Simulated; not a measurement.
Saddle point of C2H7BS, singlet (C₂H₇BS ([CH3][B]([CH3])[SH]) → CH₃BS ([CH3][B][S]) + CH₄; bonds formed: C2–H4; bonds broken: B1–C2, S3–H4), PBE0-D4/def2-TZVP structure:

B1  (-0.534, -0.445, -0.104)
C2  (1.259, -0.393, 0.102)
S3  (-1.197, -2.018, -0.341)
H4  (0.428, -1.409, -0.102)
C5  (-1.092, 1.010, -0.019)
H6  (1.964, -1.236, 0.087)
H7  (1.535, 0.281, -0.707)
H8  (1.335, 0.080, 1.080)
H9  (-2.178, 0.996, -0.126)
H10  (-0.676, 1.648, -0.806)
H11  (-0.844, 1.486, 0.935)
(Å)

Energies are electronic, without zero-point energy. Barriers and step energies count from the start structure reached by relaxing down the imaginary mode; all methods use the PBE0-D4 structures, on which another method's saddle can fall below an end. Computed with an electronic-structure code (basis: def2-TZVPP, with def2-QZVPP for the basis limit); correlated methods freeze the cores. B3LYP uses VWN-RPA correlation. Extrapolation: Hartree–Fock as exp(−7.88 √X), correlation as X^−2.97.

```tsv
method	barrier (eV)	step energy (eV)
SPW92	1.916	0.706
PBE-D4	2.050	0.397
BLYP-D4	?	0.210
r2SCAN-D4	2.180	0.386
B97M-V	2.297	0.304
PBE0-D4	2.245	0.485
B3LYP-D4	2.371	0.300
r2SCAN0-D4	?	0.461
BHLYP-D4	2.615	0.393
CAM-B3LYP-D4	2.472	0.388
wB97X-V	2.464	0.469
wB97M-V	2.396	0.391
B2PLYP	2.363	0.244
PBE-QIDH	2.345	0.464
RPA on PBE	2.397	0.257
HF	3.034	0.232
MP2	?	0.289
CCSD	2.532	0.336
CCSD(T)	2.392	0.301
```

Fill in the withheld barriers. (To be estimated.)

By the calculation: r2SCAN0-D4 2.315; MP2 2.263; BLYP-D4 2.225 eV. Each is the energy of the saddle less that of the start structure, by the same method.

For comparison, the barrier by CCSD(T) at an estimated basis limit (MP2 extrapolated from triple and quadruple zeta, plus CCSD(T) − MP2 in triple zeta) is 2.365 eV.

The T1 diagnostic stays at or below 0.016. The end structure is not quite a true minimum (one mode of 26i cm⁻¹).

Labels in which every atom is bracketed show which atoms are joined, not bond orders.

For scale, one of the runs: CCSD(T)/def2-TZVPP, 233 basis functions, launched by `dft run in.yaml --threads 4 --pin off --events-out ev --progress --plain --max-ram 9574MiB`. Hardware: 4 CPU threads of an Arm Neoverse V1, shared host. Wall time 75 s; peak host memory 4.1 GiB.
